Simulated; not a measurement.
Input and output for SiMe2(NHMe)2 (C₄H₁₄N₂Si).

```yaml
crystal:
  periodic: [false, false, false]
  atoms:
    - {symbol: C, position_ang: [0.532522, -0.124412, 2.198457]}
    - {symbol: C, position_ang: [2.232732, 0.023457, -0.382421]}
    - {symbol: C, position_ang: [-1.682531, 1.774028, -0.087251]}
    - {symbol: C, position_ang: [-0.837523, -1.681738, -1.567572]}
    - {symbol: N, position_ang: [-0.303641, 1.406233, -0.342090]}
    - {symbol: N, position_ang: [-0.505689, -1.376925, -0.189693]}
    - {symbol: Si, position_ang: [0.472714, -0.017441, 0.310462]}
    - {symbol: H, position_ang: [1.128862, 0.713364, 2.614784]}
    - {symbol: H, position_ang: [0.999070, -1.069987, 2.546806]}
    - {symbol: H, position_ang: [-0.484992, -0.065756, 2.636669]}
    - {symbol: H, position_ang: [2.806805, -0.858351, -0.030812]}
    - {symbol: H, position_ang: [2.785949, 0.930666, -0.059842]}
    - {symbol: H, position_ang: [2.228853, 0.004104, -1.491659]}
    - {symbol: H, position_ang: [0.289938, 2.177371, -0.653924]}
    - {symbol: H, position_ang: [-2.166951, 2.231174, -0.979793]}
    - {symbol: H, position_ang: [-2.260651, 0.857712, 0.154677]}
    - {symbol: H, position_ang: [-1.821870, 2.485884, 0.763673]}
    - {symbol: H, position_ang: [-0.595218, -2.166905, 0.452273]}
    - {symbol: H, position_ang: [-1.870802, -2.084100, -1.671431]}
    - {symbol: H, position_ang: [-0.798909, -0.745380, -2.162743]}
    - {symbol: H, position_ang: [-0.148668, -2.412996, -2.058560]}
basis:
  gaussian: {orbitals: cc-pVDZ}
magnetization: {spin_polarized: true, initial_magnetization: 2}
hamiltonian: {xc: {name: revPBE}, dispersion: d3bj}
```

```sh
$ dft run in.yaml --threads 4 --pin off --events-out ev --progress --plain --max-ram 4787MiB
```

Shortened log:

```
Functional definition: revPBE
  name "revPBE"
  cite "Zhang & Yang, Phys. Rev. Lett. 80, 890 (1998) doi:10.1103/PhysRevLett.80.890"
  cite "Perdew, Burke & Ernzerhof, Phys. Rev. Lett. 77, 3865 (1996) doi:10.1103/PhysRevLett.77.3865"
  parameter kappa = 1.245
  parameter beta = 0.06672455060314922
  exchange = pbe_x(kappa = kappa, mu = beta*pi^2/3)
  correlation = pbe_c(beta = beta)
2166 factors; their error is unknown
mean field evaluation 1: about -15204.4615 eV, gradient 6.6e1 eV
mean field evaluation 2: about -15178.4006 eV, gradient 9.4e1 eV
mean field evaluation 4: about -15218.5853 eV, gradient 3.4e1 eV
mean field evaluation 8: about -15225.8648 eV, gradient 7.4e0 eV
mean field evaluation 16: about -15226.1837 eV, gradient 1.8e-1 eV
mean field evaluation 32: about -15225.0905 eV, gradient 3.2e0 eV
mean field evaluation 64: about -15226.0786 eV, gradient 3.1e-6 eV
mean field -15226.18384502 eV, -559.5519356262 hartree, gradient 4.5e-6 eV, S^2 2.002424; 6 other end points of the search recorded, 0 dependent functions left out
reference -15226.18390828 eV, -559.5519379510 hartree; 34, 32 occupied and 138, 140 virtual orbitals, 2166 factors
Total energy: -15227.41111327 eV, -559.5970369028 hartree
```

It took 23 s on 4 threads of Arm Neoverse V1 on a shared host, peak host memory 0.69 GiB.
